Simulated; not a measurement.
Trial structure: H9NSi3 (intended: SMILES N[SiH2][SiH2][SiH3]), positions of N1 and Si4 exchanged.

```xyz
13

N     -2.3923    -0.4768    -0.2265
Si     1.0770     0.5737    -0.4918
Si    -0.3490    -0.7187     0.6384
Si     2.7183     0.3924     0.1956
H      3.3386     1.0459    -0.3323
H      2.6741     0.7461     1.1773
H      0.6506     1.9770    -0.3869
H      1.0874     0.1670    -1.9047
H      0.0692    -2.1239     0.5286
H     -0.3616    -0.3146     2.0520
H     -3.3404    -1.3242     0.5117
H     -2.8011     0.9315    -0.1198
H     -2.3709    -0.8754    -1.6416
```
Charge 0, spin multiplicity 1.

### Question
Describe the outcome of relaxing it with PBE/def2-TZVP, restricted.

### Answer
After 29 energy evaluations the energy has fallen by 16.99 eV and it ends as a complex of H6Si3 + H3N (closest contact N1···Si3 2.9 Å), SMILES N.[SiH2]1[SiH2][SiH2]1. Against the start: Newly counted as bonds: N1–H11 (1.47 → 1.02 Å), N1–H12 (1.47 → 1.02 Å), N1–H13 (1.47 → 1.02 Å), Si3–Si4 (3.29 → 2.37 Å). The end point (Cs): minimum of the loosely bound pieces.

Final geometry:
```xyz
13

N     -2.5301    -0.7552    -0.0673
Si     0.8969     1.1360    -0.9586
Si     0.2531    -0.4635     0.6169
Si     2.4908     0.3111     0.5552
H      3.5968    -0.5079    -0.0345
H      3.0143     1.2929     1.5572
H      0.3506     2.5215    -0.8070
H      0.9294     0.7201    -2.3962
H      0.1300    -1.8997     0.2352
H     -0.4613    -0.0604     1.8621
H     -3.0870    -1.4324     0.4593
H     -2.9892     0.1529     0.0315
H     -2.5945    -1.0153    -1.0538
```

Another start of this set ends 1.50 eV lower at this level (the intended structure, SMILES N[SiH2][SiH2][SiH3]; C1). Distances between the pieces and their soft modes are only loosely converged. Bonds are judged by distance (1.2 times the sum of covalent radii, 1.32 for bridging hydrogen, 1.5 where pieces are held stiffly; atoms across a flat four-ring of two O, N, S or halogen bridges, and doubly bridged s-block atoms, are not joined).
